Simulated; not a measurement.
Consider the formal hydrolysis of a C–C bond: `C[SiH2]C(C)O` + H₂O → `C[SiH2]C(O)O` + CH₄.

Computed with an electronic-structure code on PBE0-D4/def2-TZVP structures; ΔE is electronic, products minus reactants. CBS: MP2 limit from def2 TZ/QZ plus the TZ coupled-cluster correction, frozen cores. This one scheme is used for every species. Each species was taken in one conformer, which may not be the lowest.

```tsv
level	ΔE (kcal/mol)
CCSD/def2-TZVPP	2.6
MP2/def2-QZVPP	4.7
```

(1) What does CCSD(T)/CBS give? (Estimate.)

Largest T1 diagnostic among the species: 0.011.

## Answers

(1) Computed: +3.9 kcal/mol. The listed levels differ from it by -1.3, 0.8 kcal/mol.

In def2-TZVPP, CCSD(T) changes the Hartree–Fock value by +2.7 kcal/mol (the triples alone add +0.0 kcal/mol) and MP2 changes it by +3.9 kcal/mol. The D4 term adds +1.2 kcal/mol with B3LYP and +0.7 kcal/mol with PBE0; it sums over pairs of atoms, weighted by their polarisabilities, and B3LYP, whose exchange is more repulsive, gets the larger term. From PBE to PBE0 (25 % exact exchange), in def2-TZVPP and without D4, ΔE moves by +1.0 kcal/mol.

CCSD(T)/CBS has its own doubt, a few kJ/mol and more with outer-core shells, so smaller differences from it don't rank the levels.

B3LYP here is the variant with VWN-RPA as its local correlation; programs differ in this.

Wall times of runs on species here (3 to 15 atoms): PBE0-D4/def2-TZVPP single point (4 runs), 0.2 to 4.3 s each; CCSD(T)/def2-TZVPP single point (4 runs), 0.3 s to 18 min each. They ran on 2 to 4 threads of Arm Neoverse V1 or Intel Xeon Platinum 8488C (where recorded). Some hosts were shared, and the program was a development build.
